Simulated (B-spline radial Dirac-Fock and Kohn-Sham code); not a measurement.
# Satellites and hypersatellites of the K lines of Pa⁴⁷⁺

System: Pa⁴⁷⁺ in the configuration 1s2 2s2 2p6 3s2 3p6 3d10 4s2 4p6 4d8.

The run's input, task.json:

```json
{"items": [{
  "Z": 91,
  "q": 47,
  "cfg": [[1, 0, 2], [2, 0, 2], [2, 1, 6], [3, 0, 2], [3, 1, 6], [3, 2, 10], [4, 0, 2], [4, 1, 6], [4, 2, 8]],
  "A": 231,
  "rrms": 5.6995,
  "do": ["binding", "quiet", "double"]
}]}
```

Command: `python xray_run.py task.json out`

Method: Dirac-Fock energy differences between relaxed states, corrected for Breit and QED terms. Computed with an atomic code on a B-spline grid. Each two-hole energy is an average over J within one jj subconfiguration, not an observable level; in light atoms, where LS coupling holds, the j-resolved values are not observed lines, and for a K spectator the Kα1 hypersatellite is nearly forbidden. Correlation and solid-state effects are left out.

Lines without a spectator: Kα2 (K-L2) 92280.8 eV, Kα1 (K-L3) 95863.6 eV, Kβ3 (K-M2) 107629.2 eV, Kβ1 (K-M3) 108477.7 eV. Shifts in eV with one spectator hole (a dash: not computed, or left out as unreliable):

```tsv
spectator hole	Kα2	Kα1	Kβ3	Kβ1
K (1s)	+1374.9	+1542.7	+1802.3	+1843.8
L2 (2p1/2)	+193.4	+279.4	–	+488.5
L3 (2p3/2)	+111.6	+135.7	+308.8	–
M2 (3p1/2)	–	+49.3	+87.3	+104.8
M3 (3p3/2)	+19.72	–	+63.3	+67.5
```
